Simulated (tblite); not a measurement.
C8H10 (charge +1 and doublet state).
Cartesian coordinates in Å at the GFN2-xTB level; atoms count from 1:
```
atom  x, y, z in Å
C1    -3.118    1.514    0.112
C2    -2.674    0.257    0.062
C3    -1.285   -0.091   -0.345
C4    -0.780   -1.394    0.097
C5     0.544   -1.722    0.193
C6     1.593   -0.868   -0.093
C7     2.563   -0.164   -0.328
C8     3.689    0.654   -0.598
H9    -2.501    2.352   -0.171
H10   -4.110    1.745    0.459
H11   -3.328   -0.565    0.318
H12   -0.577    0.718   -0.134
H13   -1.318   -0.143   -1.451
H14   -1.512   -2.150    0.351
H15    0.823   -2.715    0.523
H16    4.009    0.490   -1.632
H17    3.449    1.711   -0.482
H18    4.524    0.378    0.048
```

Method: GFN2-xTB as coded in tblite; computed harmonic values from a numerical Hessian at the method's own geometry, unscaled. Against measured fundamentals such values can be off by several per cent, at times by over 20. One conformer, not necessarily the lowest. Open shells enter through the occupations alone, without spin polarisation, and single modes of such species can be off by tens of per cent. The optimisation stopped once no atom felt more than 0.01 eV/Å.

Lowest wavenumbers of the output (negative numbers stand for imaginary wavenumbers):
```
mode    cm-1
  1     -30.2
  2      42.5
  3      69.3
  4      76.6
  5     160.9
  6     202.2
  7     267.2
  8     307.1
```

**Question.** Is this structure a minimum?

**Answer.** Not by this Hessian. 1 mode is imaginary beyond 20i (30i cm⁻¹), so at this level the point lies at or near a first-order saddle. The curvature is small, so loose convergence or finite differences may be the whole cause.

**Question.** Which atoms move in the imaginary mode?

**Answer.** 30i: H16 (hydrogen on carbon) 38 %, H18 (hydrogen on carbon) 31 %, H17 (hydrogen on carbon) 29 %. These are shares of the mass-weighted motion.

**Question.** What is the remedy?

**Answer.** Step along that mode in both directions, optimise again with tighter thresholds and repeat the frequencies. The zero-point energy of this point (90.1 kcal/mol) counts the 47 real modes alone, and thermal corrections from it aren't those of a minimum.

Time and hardware: the GFN2-xTB harmonic vibrations run behind this (18 atoms in its input) took 0.46 s (wall time) on one thread of Arm Neoverse V2, with a peak memory of 0.18 GiB. The host was shared with other jobs, which can slow a run.
